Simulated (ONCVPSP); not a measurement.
## PBE ONCV dataset for Th (Z = 90), scalar-relativistic all-electron reference.

The input file (ONCVPSP 4.0.1):

```
# ATOM AND REFERENCE CONFIGURATION
# atsym  z   nc   nv     iexc    psfile
  Th 90.00   13    5        4      upf
#
#   n    l    f
    1    0    2.00
    2    0    2.00
    2    1    6.00
    3    0    2.00
    3    1    6.00
    3    2   10.00
    4    0    2.00
    4    1    6.00
    4    2   10.00
    4    3   14.00
    5    0    2.00
    5    1    6.00
    5    2   10.00
    6    0    2.00
    6    1    6.00
    6    2    2.00
    7    0    1.50
    7    1    0.50
#
# PSEUDOPOTENTIAL AND OPTIMIZATION
# lmax
    3
#
#   l,   rc,      ep,       ncon, nbas, qcut
    0    2.90    0.00    4    8    3.20
    1    3.40    0.00    3    7    3.60
    2    3.20    0.00    3    8    3.90
    3    3.15    0.14    3    6    3.40
#
# LOCAL POTENTIAL
# lloc, lpopt,  rc(5),   dvloc0
    4    4    2.35    0.00
#
# VANDERBILT-KLEINMAN-BYLANDER PROJECTORs
# l, nproj, debl
    0    3    2.60
    1    2    1.50
    2    2    2.80
    3    2    0.70
#
# MODEL CORE CHARGE
# icmod, fcfact, rcfact
    3    3.50    1.45
#
# LOG DERIVATIVE ANALYSIS
# epsh1, epsh2, depsh
   -3.00    5.00    0.02
#
# OUTPUT GRID
# rlmax, drl
    6.00    0.01
#
# TEST CONFIGURATIONS
# ncnf
    4
# nvcnf
#   n    l    f
    5
    6    0    2.00
    6    1    6.00
    6    2    2.00
    7    0    2.00
    7    1    0.00
#
    5
    6    0    2.00
    6    1    6.00
    6    2    2.00
    7    0    1.00
    7    1    0.00
#
    5
    6    0    2.00
    6    1    6.00
    6    2    2.00
    7    0    0.00
    7    1    0.00
#
    6
    6    0    2.00
    6    1    6.00
    6    2    2.00
    7    0    0.00
    7    1    0.00
    5    3    1.00
#
```

Command:

```bash
oncvpsp.x < Th.dat > Th.out
```

Resulting log (shortened: citation, most of the input echo, consistency checks and plot data are left out):

```
ONCVPSP  (Optimized Norm-Conservinng Vanderbilt PSeudopotential)
scalar-relativistic version 4.0.1

#   n    l    f        energy (Ha)
    1    0    2.00    -4.0447980E+03
    2    0    2.00    -7.5005284E+02
    2    1    6.00    -6.2733701E+02
    3    0    2.00    -1.8800619E+02
    3    1    6.00    -1.5376164E+02
    3    2   10.00    -1.2313836E+02
    4    0    2.00    -4.7290505E+01
    4    1    6.00    -3.6100056E+01
    4    2   10.00    -2.4524008E+01
    4    3   14.00    -1.2130670E+01
    5    0    2.00    -1.0435068E+01
    5    1    6.00    -7.0283349E+00
    5    2   10.00    -3.3654190E+00
    6    0    2.00    -1.7113353E+00
    6    1    6.00    -8.8196411E-01
    6    2    2.00    -1.3287926E-01
    7    0    1.50    -1.7750690E-01
    7    1    0.50    -5.7711443E-02

Reference configufation results
  iterations    24
  all-electron total energy (Ha)   -2.64475534D+04

Begin loop to  construct optimized pseudo wave functions
and semi-local pseudopoentials for all angular momenta

   Wellstate for l =  0  n = 10
     eigenvalue =   2.4225
     asymptotic potential =   2.9225
     half-point radius =  5.7104

Calculating optimized projector #   1

 for l=   0

    Fraction of norm inside rc  0.989260
    Optimizing pswf for qcut=   3.20 a_B^-1,  ecut=   5.13 Ha
    Residual kinetic energy error=  4.08D-05 Ha

    Energy error per electron        Cutoff
         Ha          eV             Ha
         0.01000     0.27211        2.13
         0.00100     0.02721        2.87
         0.00010     0.00272        4.06
         0.00001     0.00027       18.42

Calculating optimized projector #   2

 for l=   0

    Fraction of norm inside rc  0.186058
    Optimizing pswf for qcut=   3.20 a_B^-1,  ecut=   5.13 Ha
    Residual kinetic energy error=  3.53D-04 Ha

    Energy error per electron        Cutoff
         Ha          eV             Ha
         0.01000     0.27211        1.92
         0.00100     0.02721        2.97
         0.00010     0.00272       12.45
         0.00001     0.00027       26.83

Calculating optimized projector #   3

 for l=   0

    Fraction of norm inside rc  0.114463
    Optimizing pswf for qcut=   3.20 a_B^-1,  ecut=   5.13 Ha
    Residual kinetic energy error=  2.06D-02 Ha

    Energy error per electron        Cutoff
         Ha          eV             Ha
         0.01000     0.27211        5.65
         0.00100     0.02721       15.51
         0.00010     0.00272       33.01
         0.00001     0.00027       37.46

Calculating optimized projector #   1

 for l=   1

    Fraction of norm inside rc  0.979688
    Optimizing pswf for qcut=   3.60 a_B^-1,  ecut=   6.47 Ha
    Residual kinetic energy error=  1.21D-06 Ha

    Energy error per electron        Cutoff
         Ha          eV             Ha
         0.01000     0.27211        3.32
         0.00100     0.02721        4.40
         0.00010     0.00272        5.12
         0.00001     0.00027        5.83

Calculating optimized projector #   2

 for l=   1

    Fraction of norm inside rc  0.087454
    Optimizing pswf for qcut=   3.60 a_B^-1,  ecut=   6.47 Ha
    Residual kinetic energy error=  2.49D-07 Ha

    Energy error per electron        Cutoff
         Ha          eV             Ha
         0.01000     0.27211        2.37
         0.00100     0.02721        3.57
         0.00010     0.00272        4.61
         0.00001     0.00027        5.30

   Wellstate for l =  2  n =  9
     eigenvalue =   2.6671
     asymptotic potential =   3.1671
     half-point radius =  5.1886

Calculating optimized projector #   1

 for l=   2

    Fraction of norm inside rc  0.611863
    Optimizing pswf for qcut=   3.90 a_B^-1,  ecut=   7.59 Ha
    Residual kinetic energy error=  1.89D-07 Ha

    Energy error per electron        Cutoff
         Ha          eV             Ha
         0.01000     0.27211        3.24
         0.00100     0.02721        4.56
         0.00010     0.00272        5.52
         0.00001     0.00027        6.43

Calculating optimized projector #   2

 for l=   2

    Fraction of norm inside rc  0.222577
    Optimizing pswf for qcut=   3.90 a_B^-1,  ecut=   7.59 Ha
    Residual kinetic energy error=  7.12D-05 Ha

    Energy error per electron        Cutoff
         Ha          eV             Ha
         0.01000     0.27211        5.05
         0.00100     0.02721        5.67
         0.00010     0.00272        7.22
         0.00001     0.00027       16.81

WARNING wellstate: localized bound state found for n= 5 l= 3
WARNING this state with energy -0.16420799
WARNING will be used for the first projector

   Wellstate for l =  3  n =  7
     eigenvalue =   0.5358
     asymptotic potential =   1.0358
     half-point radius =  8.7409

Calculating optimized projector #   1

 for l=   3

    Fraction of norm inside rc  0.954159
    Optimizing pswf for qcut=   3.40 a_B^-1,  ecut=   5.77 Ha
    Residual kinetic energy error=  4.92D-02 Ha

    Energy error per electron        Cutoff
         Ha          eV             Ha
         0.01000     0.27211       13.45
         0.00100     0.02721       23.21
         0.00010     0.00272       49.38

Calculating optimized projector #   2

 for l=   3

    Fraction of norm inside rc  0.139008
    Optimizing pswf for qcut=   3.40 a_B^-1,  ecut=   5.77 Ha
    Residual kinetic energy error=  6.26D-02 Ha

    Energy error per electron        Cutoff
         Ha          eV             Ha
         0.01000     0.27211        8.96
         0.00100     0.02721       19.84
         0.00010     0.00272       28.39
         0.00001     0.00027       49.10

Construct Vanderbilt / Kleinmman-Bylander projectors

B matrix Hermiticity error, ll=   0
   1   2    1.4639E-04
   1   3   -4.0255E-04
   2   3    1.1195E-04

  Orthonormal projector coefficients  2.6683E+00 -8.0012E-01  5.3192E-01

B matrix Hermiticity error, ll=   1
   1   2    4.1377E-05

  Orthonormal projector coefficients  1.0195E+00  2.2398E-01

B matrix Hermiticity error, ll=   2
   1   2    1.2318E-04

  Orthonormal projector coefficients  1.3017E+00  3.0473E-01

B matrix Hermiticity error, ll=   3
   1   2   -5.5932E-05

  Orthonormal projector coefficients -3.3316E+00 -1.7725E+00

Model core correction analysis
  based on d2Exc/dn_idn_j

d2excae - all-electron derivatives

   -2.449911D-02   -1.956902D-02   -5.821538D-03   -1.698889D-03
   -9.462830D-04
   -1.956898D-02   -2.109367D-02   -1.086142D-02   -3.206889D-03
   -9.647108D-04
   -5.821382D-03   -1.086128D-02   -1.657952D-02   -1.457138D-02
   -7.506517D-03
   -1.698645D-03   -3.206143D-03   -1.456934D-02   -2.136218D-02
   -1.564719D-02
   -9.462777D-04   -9.643200D-04   -7.502156D-03   -1.564449D-02
   -2.339610D-02

d2excps - pseudofunction derivatives with no core correction

   -4.273391D-02   -2.464071D-02   -6.685565D-03   -3.949882D-03
   -1.451049D-03
   -2.464206D-02   -2.365438D-02   -1.145913D-02   -3.785412D-03
   -1.207264D-03
   -6.685656D-03   -1.145896D-02   -1.661968D-02   -1.464884D-02
   -7.560348D-03
   -3.950941D-03   -3.784646D-03   -1.464686D-02   -2.163971D-02
   -1.569793D-02
   -1.451194D-03   -1.206894D-03   -7.555991D-03   -1.569523D-02
   -2.341692D-02

rms 2nd derivative error    4.021293E-03

rmatch, rhocmatch    1.3581    2.7560

Teter function model core charge with specified parameters

d2excps - pseudofunction derivatives with core correction

   -2.483444D-02   -1.710356D-02   -5.605725D-03   -2.276883D-03
   -8.892192D-04
   -1.710350D-02   -1.889405D-02   -1.056415D-02   -3.337009D-03
   -9.038162D-04
   -5.605556D-03   -1.056397D-02   -1.636233D-02   -1.458921D-02
   -7.512818D-03
   -2.276690D-03   -3.336293D-03   -1.458716D-02   -2.139753D-02
   -1.564798D-02
   -8.891979D-04   -9.034173D-04   -7.508452D-03   -1.564528D-02
   -2.339195D-02

rms 2nd derivative error    8.518902E-04

Pseudoatom total energy  -36.757483

Diagnostic tests using Vanderbilt-Kleinman-Bylander pseudopotentials
  1 or more projectors used as specified by nproj input data

   l    rcore       rmatch      e in        delta e   norm test  slope test

   0   2.9032408   2.9913895  -1.7113353   0.0000005   1.0001723   1.0001596
   0   2.9032408   2.9913895  -0.1775069   0.0000002   1.0000145   1.0000115
   0   2.9032408   2.9913895   2.4224931   0.0000172   1.0005044   1.0005044

   1   3.4121533   3.5157537  -0.8819641  -0.0000013   1.0000600   1.0000549
   1   3.4121533   3.5157537  -0.0577114   0.0000014   1.0000299   0.9999978

   2   3.2140212   3.3116058  -0.1328793  -0.0000001   1.0000199   1.0000228
   2   3.2140212   3.3116058   2.6671207   0.0000031   1.0001235   1.0001235

   3   3.1568561   3.2527051  -0.1642080  -0.0001204   0.9991829   0.9989384
   3   3.1568561   3.2527051   0.5357920  -0.0002726   1.0004667   1.0004667

 Testing for bound ghosts
   n   l    E NL Schr. Eq   E Basis Diag.   E Cutoff

   1   0       -1.711335       -1.711335     41.83
   2   0       -0.177507       -0.174310     41.83

   2   1       -0.881965       -0.881964     19.37
   3   1       -0.057710       -0.048927     19.37

   3   2       -0.132879       -0.132434     33.34

       3                       -0.163139     21.81  WARNING - GHOST(-)

 Testing for highly-localized positive-energy ghosts
       l    <radius>/rc     E Basis Diag.   E Cutoff

Test configuration 0

   n   l     f        eae           eps        diff
   1   0  2.0000-4044.79796102
   2   0  2.0000 -750.05284016
   2   1  6.0000 -627.33701079
   3   0  2.0000 -188.00619179
   3   1  6.0000 -153.76163773
   3   2 10.0000 -123.13835533
   4   0  2.0000  -47.29050491
   4   1  6.0000  -36.10005613
   4   2 10.0000  -24.52400843
   4   3 14.0000  -12.13067049
   5   0  2.0000  -10.43506791
   5   1  6.0000   -7.02833493
   5   2 10.0000   -3.36541903
   6   0  2.0000   -1.71133529   -1.71133481    4.83D-07
   6   1  6.0000   -0.88196411   -0.88196546   -1.34D-06
   6   2  2.0000   -0.13287926   -0.13287940   -1.37D-07
   7   0  1.5000   -0.17750690   -0.17750672    1.72D-07
   7   1  0.5000   -0.05771144   -0.05771000    1.44D-06

    Total energies and differences
      AE_ref= -2.64475534D+04  AE_tst= -2.64475534D+04  dif=  0.00D+00
      PS_ref= -3.67574826D+01  PS_tst= -3.67574826D+01  dif= -5.83D-13
      PSP excitation error=  5.83D-13

Test configuration 1

   n   l     f        eae           eps        diff
   1   0  2.0000-4044.77262417
   2   0  2.0000 -750.02767803
   2   1  6.0000 -627.31186251
   3   0  2.0000 -187.98095649
   3   1  6.0000 -153.73640366
   3   2 10.0000 -123.11313546
   4   0  2.0000  -47.26523905
   4   1  6.0000  -36.07479556
   4   2 10.0000  -24.49875477
   4   3 14.0000  -12.10541337
   5   0  2.0000  -10.40984848
   5   1  6.0000   -7.00316370
   5   2 10.0000   -3.34035729
   6   0  2.0000   -1.68632397   -1.68563250    6.91D-04
   6   1  6.0000   -0.85732192   -0.85740035   -7.84D-05
   6   2  2.0000   -0.11335384   -0.11346971   -1.16D-04
   7   0  2.0000   -0.16218863   -0.16209599    9.26D-05

    Total energies and differences
      AE_ref= -2.64475534D+04  AE_tst= -2.64476124D+04  dif= -5.90D-02
      PS_ref= -3.67574826D+01  PS_tst= -3.68164497D+01  dif= -5.90D-02
      PSP excitation error= -1.42D-05

Test configuration 2

   n   l     f        eae           eps        diff
   1   0  2.0000-4044.99569928
   2   0  2.0000 -750.24990932
   2   1  6.0000 -627.53409367
   3   0  2.0000 -188.20326406
   3   1  6.0000 -153.95871245
   3   2 10.0000 -123.33538833
   4   0  2.0000  -47.48758029
   4   1  6.0000  -36.29712088
   4   2 10.0000  -24.72105351
   4   3 14.0000  -12.32771647
   5   0  2.0000  -10.63197385
   5   1  6.0000   -7.22516764
   5   2 10.0000   -3.56201572
   6   0  2.0000   -1.90733958   -1.90881074   -1.47D-03
   6   1  6.0000   -1.07788458   -1.07807655   -1.92D-04
   6   2  2.0000   -0.31794368   -0.31776560    1.78D-04
   7   0  1.0000   -0.34753966   -0.34773656   -1.97D-04

    Total energies and differences
      AE_ref= -2.64475534D+04  AE_tst= -2.64473593D+04  dif=  1.94D-01
      PS_ref= -3.67574826D+01  PS_tst= -3.65632665D+01  dif=  1.94D-01
      PSP excitation error= -1.26D-04

Test configuration 3

   n   l     f        eae           eps        diff
   1   0  2.0000-4045.25366656
   2   0  2.0000 -750.50681002
   2   1  6.0000 -627.79098846
   3   0  2.0000 -188.46018540
   3   1  6.0000 -154.21563114
   3   2 10.0000 -123.59225169
   4   0  2.0000  -47.74443584
   4   1  6.0000  -36.55393882
   4   2 10.0000  -24.97782733
   4   3 14.0000  -12.58449055
   5   0  2.0000  -10.88823896
   5   1  6.0000   -7.48116931
   5   2 10.0000   -3.81739621
   6   0  2.0000   -2.16075220   -2.16543098   -4.68D-03
   6   1  6.0000   -1.32890912   -1.32946473   -5.56D-04
   6   2  2.0000   -0.54738797   -0.54694335    4.45D-04

    Total energies and differences
      AE_ref= -2.64475534D+04  AE_tst= -2.64469116D+04  dif=  6.42D-01
      PS_ref= -3.67574826D+01  PS_tst= -3.61149025D+01  dif=  6.43D-01
      PSP excitation error= -7.70D-04

Test configuration 4

   n   l     f        eae           eps        diff
   1   0  2.0000-4044.80223099
   2   0  2.0000 -750.04630245
   2   1  6.0000 -627.33127469
   3   0  2.0000 -187.98804260
   3   1  6.0000 -153.74356224
   3   2 10.0000 -123.12080195
   4   0  2.0000  -47.27455692
   4   1  6.0000  -36.08451562
   4   2 10.0000  -24.50845834
   4   3 14.0000  -12.11390306
   5   0  2.0000  -10.42166066
   5   1  6.0000   -7.01865007
   5   2 10.0000   -3.36480455
   6   0  2.0000   -1.76259055   -1.80338431   -4.08D-02
   6   1  6.0000   -0.96139345   -0.98150115   -2.01D-02
   6   2  2.0000   -0.25535721   -0.25565228   -2.95D-04
   5   3  1.0000   -0.21759867   -0.27229880   -5.47D-02

    Total energies and differences
      AE_ref= -2.64475534D+04  AE_tst= -2.64473200D+04  dif=  2.33D-01
      PS_ref= -3.67574826D+01  PS_tst= -3.65526992D+01  dif=  2.05D-01
      PSP excitation error=  2.86D-02
```

The run took about 7.3 s on one core of a shared server CPU.
